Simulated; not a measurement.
Consider the substitution at a C–S bond: `CSC([SiH3])S` + NH₃ → `NC([SiH3])S` + CH₃SH.

Calculated with an electronic-structure code (gas phase, PBE0-D4/def2-TZVP geometries, no zero-point term in ΔE). CCSD(T)/CBS is the MP2 limit (def2-TZVPP, def2-QZVPP) plus CCSD(T) − MP2 in def2-TZVPP, frozen cores. This one scheme is used for every species. Functionals use def2-TZVPP. B3LYP here is the variant with VWN-RPA as its local correlation; programs differ in this. One conformer a species, not always the lowest.

Problem. Is it downhill or uphill in electronic energy at CCSD(T)/CBS, and by how much? (Estimate.)

Solution. Computed: Uphill: ΔE = +38.4 kJ/mol.

Problem. What do these levels give: PBE-D4, B3LYP-D4, ωB97X-V, PBE0, B3LYP, MP2/CBS(def2)? (Best estimate.)

Solution. Computed: PBE-D4 36.0, B3LYP-D4 33.2, ωB97X-V 28.8, PBE0 28.2, B3LYP 22.9, MP2/CBS(def2) 47.0 kJ/mol.

Largest T1 diagnostic among the species: 0.011.

The D4 term adds +10.3 kJ/mol with B3LYP and +5.8 kJ/mol with PBE0; it sums over pairs of atoms, weighted by their polarisabilities, and B3LYP, whose exchange is more repulsive, gets the larger term. In def2-TZVPP, CCSD(T) changes the Hartree–Fock value by +18.8 kJ/mol (the triples alone add +4.2 kJ/mol) and MP2 changes it by +27.3 kJ/mol.

Wall times of runs on species here (4 to 13 atoms): PBE-D4/def2-TZVPP single point (4 runs), 0.4 to 3.9 s each; CCSD(T)/def2-TZVPP single point (4 runs), 1.4 s to 5.5 min each. They ran on 2 to 4 threads of various AMD EPYC, Arm Neoverse and Intel Xeon processors. The hosts were shared, and the program was a development build.
